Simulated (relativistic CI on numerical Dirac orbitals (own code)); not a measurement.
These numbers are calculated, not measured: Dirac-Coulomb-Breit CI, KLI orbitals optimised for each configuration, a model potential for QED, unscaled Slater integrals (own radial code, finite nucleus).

Configurations in the expansion (outside the closed core [Kr]): 4d10 4f14 5s2, 4d10 4f14 5s 5p, 4d10 4f14 5s 5d, 4d10 4f14 5s 5f, 4d10 4f14 5s 5g, 4d10 4f14 5p 5d, 4d10 4f13 5s2 5p, 4d10 4f14 5s 6s, 4d10 4f13 5s2 5d, 4d10 4f14 5p 5g, 4d10 4f14 5d 5f, 4d10 4f14 5s 6p, 4d10 4f13 5s2 5f, 4d9 4f14 5s2 5p, 4d10 4f14 5s 6d, 4d10 4f13 5s2 6s, 4d10 4f14 5p2, 4d10 4f13 5p3, 4d10 4f14 5d2, 4d10 4f13 5p 5d2, 4d10 4f14 5f2, 4d10 4f13 5p 5f2, 4d10 4f14 5p 5f, 4d10 4f13 5p2 5f, 4d10 4f14 5g2, 4d10 4f13 5p 5g2, 4d10 4f14 5d 5g, 4d10 4f13 5p 5d 5g. Double excitations out of closed p, d and f shells are left out; levels of such configurations are missing from the list, as are those of other unlisted configurations, and high levels can miss mixing partners. These lack a partner that the ground configuration has and come out too high: 4d10 4f13 5s2 5d, 4d9 4f14 5s2 5p, 4d10 4f13 5s2 6s, 4d10 4f13 5s2 5f.

At this charge energies of transitions that change n are usually good to better than 1 %, and those within a shell (Δn = 0) to a few per cent.

Outline of the computed level scheme of Cn LI. Lowest level of each configuration: 4d10 4f14 5s2 1S_0 at 0.000 eV; 4d10 4f14 5s 5p 3P°_0 at 101.722 eV; 4d10 4f14 5p2 3P_0 at 228.185 eV; 4d10 4f13 5s2 5p 3D_3 at 489.664 eV; 4d10 4f14 5s 5d 3D_1 at 555.775 eV; 4d10 4f14 5p 5d 3F°_2 at 664.551 eV; 4d10 4f14 5s 5f 3F°_2 at 812.846 eV; 4d10 4f14 5p 5f 3G_3 at 921.970 eV; 4d10 4f13 5s2 5d 3P°_2 at 941.852 eV.

Some strong electric-dipole decays among the lowest 45 levels: 4d10 4f14 5p 5d 3D°_1 → 4d10 4f14 5p2 3P_0 (7.6e+12 s⁻¹); 4d10 4f14 5p2 1S_0 → 4d10 4f14 5s 5p 1P°_1 (7.0e+12 s⁻¹); 4d10 4f14 5s 5d 3D_2 → 4d10 4f14 5s 5p 3P°_1 (6.8e+12 s⁻¹); 4d10 4f13 5s2 5d 3H°_5 → 4d10 4f13 5s2 5p 3G_4 (6.0e+12 s⁻¹); 4d10 4f14 5s 5p 1P°_1 → 4d10 4f14 5s2 1S_0 (5.2e+12 s⁻¹); 4d10 4f13 5s2 5d 3P°_2 → 4d10 4f13 5s2 5p 3D_3 (4.5e+12 s⁻¹); 4d10 4f13 5s2 5d 3F°_3 → 4d10 4f13 5s2 5p 3D_3 (4.3e+12 s⁻¹); 4d10 4f14 5s 5d 3D_1 → 4d10 4f14 5s 5p 3P°_0 (3.9e+12 s⁻¹).

LS names give the leading component of a level, which can be under half, so a name can repeat, a term be missing and a line seem to break the LS rules.

The run behind this took 12 s (wall time) on one thread of Intel Xeon Platinum 8259CL (Skylake/Cascade Lake). The host was shared, so the time is rough.
